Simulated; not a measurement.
Computed order of ionisation of oganesson. At each step one electron was removed from each of the four highest sub-shells of the ion before, moves of one valence electron (up to charge 6) and the configuration listed by NIST were tried, and the lowest configuration was kept. Code: a radial shooting solver on a logarithmic mesh with Libxc functionals. Model: Dirac Kohn-Sham, BLYP, spin-unpolarised, spherical densities, finite nucleus; Fermi nuclear charge, rms radius of each element as measured or else 0.836 A^(1/3) + 0.57 fm. Sub-shells are occupied by j as written (lower j first in brackets).

species	lowest configuration found	margin to the next tried (eV)	IE (eV)
Og14+	[Rn] 5f14 6d(3/2: 4, 5/2: 0)	9.688	253.97
Og15+	[Rn] 5f14 6d(3/2: 3, 5/2: 0)	65.157	274.36
Og16+	[Rn] 5f14 6d(3/2: 2, 5/2: 0)	66.074	295.08
Og17+	[Rn] 5f14 6d(3/2: 1, 5/2: 0)	66.985	316.11
Og18+	[Rn] 5f14	67.886	406.24
Og19+	[Hg] 5f14 6p(1/2: 2, 3/2: 3)	76.934	429.78
Og20+	[Hg] 5f14 6p(1/2: 2, 3/2: 2)	80.345	453.56
Og21+	[Hg] 5f14 6p(1/2: 2, 3/2: 1)	83.861	477.60
Og22+	[Hg] 5f14 6p(1/2: 2, 3/2: 0)	87.464	593.04
Og23+	[Hg] 5f(5/2: 6, 7/2: 7) 6p(1/2: 2, 3/2: 0)	4.151	628.59
Og24+	[Hg] 5f(5/2: 6, 7/2: 7) 6p(1/2: 1, 3/2: 0)	0.653	657.52
Og25+	[Hg] 5f(5/2: 6, 7/2: 7)	3.565	693.25
Og26+	[Hg] 5f(5/2: 6, 7/2: 6)	11.365	730.87
Og27+	[Hg] 5f(5/2: 6, 7/2: 5)	11.620	769.04

Spin polarisation and multiplet splitting are left out, so open shells lie too high by an amount that depends on their filling.

Time and hardware: 15 timed runs behind this took 0.13 to 0.15 s of wall time each (median 0.14 s), on one thread (processor not recorded).
